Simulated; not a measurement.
Reactions of C3H6BN, SMILES `BNC=C=C`.

Program: an electronic-structure code. Geometries: PBE0-D4/def2-TZVP. ΔE: electronic, gas phase. CCSD(T)/CBS is the MP2 limit (def2-TZVPP, def2-QZVPP) plus CCSD(T) − MP2 in def2-TZVPP, frozen cores. This one scheme is used for every species, atoms too. No spin–orbit coupling; open shells (•) take unrestricted orbitals. Spin–orbit coupling would lower the free atoms: a little for B, C. Each species was taken in one conformer, which may not be the lowest.

Question: Order these by ΔE at CCSD(T)/CBS, lowest first. (Best estimate.)
A. `BNC=C=C` + `CN[SiH3]` → `BN(C)[SiH3]` + `C=C=CN`
B. `BNC=C=C` → B• + 3 C• + 6 H• + N•
C. `BNC=C=C` + `[CH2]1[NH][AlH]1` → `[BH2][Al]1[CH2][NH]1` + `C=C=CN`
D. `BNC=C=C` + `C=[CH][AlH][CH3]` → `B[C](=C)[AlH][CH3]` + `C=C=CN`
E. `BNC=C=C` + HCl → `C=C=CCl` + `BN`
F. `BNC=C=C` + `CNCN` → `BN(C)CN` + `C=C=CN`
G. `BNC=C=C` + H₂O → `C=C=CO` + `BN`
H. `BNC=C=C` → `C=C1CBN1`

Answer: H (-73.3 kJ/mol), F (-2.6 kJ/mol), A (+5.6 kJ/mol), E (+16.0 kJ/mol), G (+30.5 kJ/mol), D (+134.0 kJ/mol), C (+175.6 kJ/mol), B (+4496.4 kJ/mol).

Largest T1 diagnostic: 0.016, for `[BH2][Al]1[CH2][NH]1`.

Wall-clock times of runs on species here (2 to 12 atoms): CCSD(T)/def2-QZVPP single point (3 runs), 0.95 to 18 s each; PBE0-D4/def2-TZVP vibrational analysis (14 runs), 0.8 s to 3.8 min each. They ran on 2 threads of various AMD EPYC and Arm Neoverse processors (where recorded). Some hosts were shared, and the program was a development build.
